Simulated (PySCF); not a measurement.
Species: In(NHMe2)F3, C₂H₇F₃InN.
Cartesian coordinates in Å at the PBE0-D3(BJ)/def2-SVP level; atoms count from 1:
```xyz
14
C2H7F3InN angstrom
In     0.2791    0.4940   -1.8351
N      0.1707    0.3162    0.4271
C      0.9103   -0.8916    0.8121
C     -1.2480    0.2819    0.8004
H      0.6142    1.1352    0.8451
H      1.9609   -0.7828    0.5099
H      0.4807   -1.7468    0.2709
H      0.8493   -1.0788    1.8970
H     -1.3812    0.1401    1.8856
H     -1.7260    1.2199    0.4858
H     -1.7262   -0.5481    0.2609
F      2.2203    0.4694   -2.0957
F     -0.7328    2.1459   -2.1223
F     -0.6907   -1.1982   -2.0985
```

Level of theory: PBE0-D3(BJ)/def2-SVP geometry optimisation, gas phase, def2 core potentials past Kr in PySCF.

Q: Which atoms are bound to In1, and at what distances?

A: 4 atoms: F13 1.958 Å, F12 1.959 Å, F14 1.968 Å, N2 2.272 Å. The nearest atom not counted as bound is H5, at 2.78 Å.

Q: List the angles at In1.

A: 
```csv
angle,degrees,distance of the outer atoms (Å)
F12–In1–F13,120.2,3.40
F12–In1–F14,117.4,3.35
F13–In1–F14,116.8,3.34
N2–In1–F13,100.8,3.27
N2–In1–F12,100.3,3.25
N2–In1–F14,92.4,3.07
```

Q: Describe the arrangement about In1 in numbers.

A: Angles from 92.4° to 120.2°; τ4 = (360° − α − β)/141° = 0.87 with α and β the two widest (0 for a square, 1 for a tetrahedron).

Q: What are the other bond lengths?

A: N2–C3, N2–C4 1.468 Å; N2–H5 1.021 Å; C3–H6 and 5 like bonds 1.100 Å.

Q: Give some angles away from the centre.

A: In1–N2–C3 107.6°, C3–N2–C4 113.7°.

Q: What are the rotational constants (commonest isotopes, rigid rotor)?

A: A = 1913, B = 1312, C = 1140 MHz: an asymmetric top.

Charge 0, singlet. No frequency check.

The PBE0-D3(BJ)/def2-SVP geometry optimisation behind this (14 atoms in its input) took 3.5 min on one thread of Arm Neoverse V2, with a peak memory of 0.57 GiB. The host was shared with other jobs.
